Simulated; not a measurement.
Gas-phase electronic energies from the program, PBE0-D4/def2-TZVP geometries. CCSD(T)/CBS adds triple-zeta CCSD(T) − MP2 to the extrapolated MP2 energy (def2 sets, frozen cores). This one scheme is used for every species. DFT in def2-TZVPP. For Ga outer-core shells are correlated without core-valence functions, which leaves a few kJ/mol of doubt a bond. Scalar relativity is left out up to krypton. One conformer a species, not always the lowest.

Reaction (substitution at a C–B bond): `FC[B](Cl)[GaH2]` + `C#CO` → `C#COCF` + `Cl[BH][GaH2]`

```csv
level,ΔE (kcal/mol)
revPBE,15.9
r2SCANh,16.0
r2SCAN0,16.0
MP2/def2-TZVPP,16.0
```

(1) What does CCSD(T)/CBS give? (An estimate is asked.)

(2) What do rigid-rotor, harmonic-oscillator terms from PBE0-D4/def2-TZVP frequencies (298.15 K, 1 bar) make of the CCSD(T)/CBS value? (An estimate is asked.)

Largest T1 diagnostic among the species: 0.014.

Results:

(1) Computed: +16.3 kcal/mol. The listed levels differ from it by -0.4, -0.3, -0.3, -0.3 kcal/mol.

(2) The program gave: ΔZPE = +0.2 kcal/mol, ΔH = +16.1 kcal/mol, ΔS = 5 J/(mol·K), ΔG = +15.7 kcal/mol.

The D4 term adds +1.0 kcal/mol with B3LYP and +0.6 kcal/mol with PBE0; it sums over pairs of atoms, weighted by their polarisabilities, and B3LYP, whose exchange is more repulsive, gets the larger term. In def2-TZVPP, CCSD(T) changes the Hartree–Fock value by +3.1 kcal/mol (the triples alone add +0.0 kcal/mol) and MP2 changes it by +3.9 kcal/mol. At CCSD(T), def2-SVP lies −1.7 kcal/mol from the extrapolated value and def2-TZVPP −1.1 kcal/mol.

B3LYP here is the variant with VWN-RPA as its local correlation; programs differ in this.

CCSD(T)/CBS has its own doubt, a few kJ/mol and more with outer-core shells, so smaller differences from it don't rank the levels.

Wall-clock times of runs on species here (5 to 9 atoms): PBE0-D4/def2-TZVPP single point (4 runs), 0.45 to 6.5 s each; CCSD(T)/def2-SVP single point (4 runs), 0.3 to 13 s each; PBE0-D4/def2-TZVP relaxation (4 runs), 3.5 to 96 s each; CCSD(T)/def2-TZVPP single point (4 runs), 2.7 s to 3.6 min each; PBE0-D4/def2-TZVP vibrational analysis (4 runs), 10 s to 5.1 min each. They ran on 2 to 4 threads of various Arm Neoverse and Intel Xeon processors. The hosts were shared with other jobs. The program was a development build.
